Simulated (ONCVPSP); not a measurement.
zinc (Zn): ONCV pseudisation with PBE, fully relativistic reference atom.

ONCVPSP 4.0.1 was run on this input:

```
# ATOM AND REFERENCE CONFIGURATION
# atsym  z   nc   nv     iexc    psfile
  Zn 30.00    5    2        4      upf
#
#   n    l    f
    1    0    2.00
    2    0    2.00
    2    1    6.00
    3    0    2.00
    3    1    6.00
    3    2   10.00
    4    0    2.00
#
# PSEUDOPOTENTIAL AND OPTIMIZATION
# lmax
    3
#
#   l,   rc,      ep,       ncon, nbas, qcut
    0    1.75    0.00    5    9    4.60
    1    1.40    0.20    4    8    6.90
    2    1.45    0.00    4    9    9.20
    3    1.70    0.23    4    8    5.90
#
# LOCAL POTENTIAL
# lloc, lpopt,  rc(5),   dvloc0
    4    1    1.35   -1.00
#
# VANDERBILT-KLEINMAN-BYLANDER PROJECTORs
# l, nproj, debl
    0    2    0.50
    1    2    0.60
    2    2    3.70
    3    3    0.40
#
# MODEL CORE CHARGE
# icmod, fcfact, rcfact
    2    0.45    0.85
#
# LOG DERIVATIVE ANALYSIS
# epsh1, epsh2, depsh
   -2.00    5.00    0.02
#
# OUTPUT GRID
# rlmax, drl
    6.00    0.01
#
# TEST CONFIGURATIONS
# ncnf
    4
# nvcnf
#   n    l    f
    2
    3    2   10.00
    4    0    1.00
#
    2
    3    2   10.00
    4    0    0.00
#
    2
    3    2    9.00
    4    0    0.00
#
    3
    3    2   10.00
    4    0    1.00
    4    1    1.00
#
```

Command:

```bash
oncvpspr.x < Zn.dat > Zn.out
```

The program printed (shortened: citation, most of the input echo, consistency checks and plot data are left out):

```
[... start of the log left out ...]
         0.00010     0.00272       37.44
         0.00001     0.00027       71.77

Calculating optimized projector #   2

 for l=   0

    Fraction of norm inside rc  0.100538
    Optimizing pswf for qcut=   4.59 a_B^-1,  ecut=  10.53 Ha
    Residual kinetic energy error=  5.46D-05 Ha

    Energy error per electron        Cutoff
         Ha          eV             Ha
         0.01000     0.27211        4.36
         0.00100     0.02721        7.06
         0.00010     0.00272        9.67
         0.00001     0.00027       81.73

   Wellstate for l =  1  n =  4 kap= -2
     eigenvalue =   0.2000
     asymptotic potential =   0.7000
     half-point radius =  3.2526

   Wellstate for l =  1  n =  5 kap= -2
     eigenvalue =   0.8000
     asymptotic potential =   1.3000
     half-point radius =  4.7029

Calculating optimized projector #   1

 for l=   1

    Fraction of norm inside rc  0.073004
    Optimizing pswf for qcut=   6.89 a_B^-1,  ecut=  23.72 Ha

optimize: ERROR ps0norm > uunorm, code will stop
```

The run stopped because the continuity conditions at rc already need more norm inside rc than the all-electron wave has, so norm conservation cannot be met.

The run took about 0.78 s on one core of a shared server CPU.
